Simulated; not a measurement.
Input (CCSD(T)/STO-3G):

Input:
```yaml
crystal:
  periodic: [false, false, false]
  atoms:
    - {symbol: Sc, position_ang: [-0.79306753, -0.57556806, -0.60354645]}
    - {symbol: I, position_ang: [-0.01484598, 1.77770537, -1.24102300]}
    - {symbol: I, position_ang: [0.32908028, -1.54965011, 1.48016405]}
basis:
  gaussian:
    orbitals: STO-3G
total_charge: 1
magnetization: {spin_polarized: false}
correlation: {method: ccsd_t, electrons: outside_noble_gas}
```

End of the output:

```
integrals: 0.05 GiB planned
784 factors; integrals over basis functions are off by at most 1.2e-4 eV
mean field: 0.65 GiB planned
mean field evaluation 1: about -393299.5145 eV, gradient 2.1e1 eV
mean field evaluation 2: about -393299.5182 eV, gradient 2.1e1 eV
mean field evaluation 4: about -393302.3549 eV, gradient 1.3e0 eV
mean field evaluation 8: about -393302.3774 eV, gradient 2.5e-3 eV
mean field evaluation 16: about -393302.3774 eV, gradient 2.8e-6 eV
mean field -393302.37744014 eV, -14453.5957809987 hartree, gradient 2.8e-6 eV, S^2 0.000000; 0 other end points of the search recorded, 0 dependent functions left out
55 core orbitals not correlated
reference -393302.37744014 eV, -14453.5957809987 hartree; 8, 8 occupied and 9, 9 virtual orbitals, 784 factors
second order -1.34239242 eV of doubles, -0.00000000 eV of singles
coupled cluster: 0.06 GiB planned
cycle   1  -1.42085566 eV  change   -7.8e-2 eV  update   8.6e-2
cycle   2  -1.52612668 eV  change   -1.1e-1 eV  update   2.4e-2
cycle   3  -1.54603777 eV  change   -2.0e-2 eV  update   1.3e-2
cycle   4  -1.54824433 eV  change   -2.2e-3 eV  update   3.3e-3
cycle   5  -1.54790591 eV  change    3.4e-4 eV  update   1.3e-3
cycle   6  -1.54797562 eV  change   -7.0e-5 eV  update   4.9e-4
cycle   7  -1.54796707 eV  change    8.5e-6 eV  update   1.6e-4
cycle   8  -1.54794843 eV  change    1.9e-5 eV  update   5.2e-5
cycle   9  -1.54795988 eV  change   -1.1e-5 eV  update   1.5e-5
perturbative correction -0.09645920 eV, -0.0035448101 hartree
Total energy: -393304.02185922 eV, -14453.6562122853 hartree
```
